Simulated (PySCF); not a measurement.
A single-point calculation

[Dy(ox)]+ (singlet in the valence; each metal's 4f electrons, 9 of them, lie in its core potential, out of spins and levels). PySCF 2.14.0, RKS PBE0, Dy lcecp-1-SVP with ECP55, O def2-SVP, C def2-SVP; non-relativistic Hamiltonian with scalar-relativistic core potentials where named; density fitting; no spin-orbit coupling. Purpose: all atoms moved at random, sigma 0.1 A.

```python
mol = gto.M(atom='''
Dy     0.08421    -0.09783    -0.62707
O      1.21661    -0.06188     0.79203
O     -1.30108     0.09418     0.90903
C      0.72536     0.03971     1.94797
C     -0.80637     0.14373     2.13296
O      1.52590    -0.13129     3.18567
O     -1.44462     0.01339     2.99695''',
    basis={'Dy': 'lcecp-1-SVP', 'O': 'def2-SVP', 'C': 'def2-SVP'},
    ecp={'Dy': 'lcecp-1-SVP'},
    charge=1, spin=0)
mf = dft.RKS(mol, xc='PBE0')
mf.grids.atom_grid = (50, 194)  # f atoms: unpruned, at least (60, 302)
mf = mf.density_fit()  # fitting sets: Dy AutoAux, O def2-universal-JKFIT, C def2-universal-JKFIT
mf.conv_tol = 1e-08; mf.max_cycle = 55
mf.kernel(dm0)  # dm0: converged density of the relaxed state
mf.nuc_grad_method().kernel()
```

Run from Python with OMP_NUM_THREADS=2; the lines above give its settings. Where DIIS fails, smearing, a level shift and second-order steps follow.
It took 5.1 s on 2 threads of Arm Neoverse V2, on a shared host, from an already converged density.

(1) Where do the frontier levels lie, over both spins?

(2) What are the Mulliken charges and spins?

(3) What forces act on the atoms (eV/Å)?

(4) How does its energy compare with the relaxed singlet of charge +1 in vacuum?

An lcecp potential fixes the number of 4f electrons, so in runs with it no electron can move into or out of that shell.

## Answers

(1) HOMO -11.55 eV, LUMO -8.30 eV. The 4f levels lie in the core potential and are missing.

(2) 
```
atom  charge (e)  spin (e)
 Dy1       1.475     0.000
  O2      -0.246     0.000
  O3      -0.455     0.000
  C4       0.210     0.000
  C5       0.256     0.000
  O6      -0.269     0.000
  O7       0.028     0.000
```
The spin of the 4f electrons in the core isn't counted.

(3) 
```
Dy  -4.86 -0.13 -5.17
O    4.31  0.13  1.75
O    0.45  0.37 -4.62
C    5.36 -0.94 14.42
C    7.06  0.12 -9.31
O   -5.58  1.30 -9.10
O   -6.74 -0.85 12.02
```
Forces carry noise of the integration grid, about 0.01 to 0.03 eV/Å.

(4) It lies 4.128 eV higher.
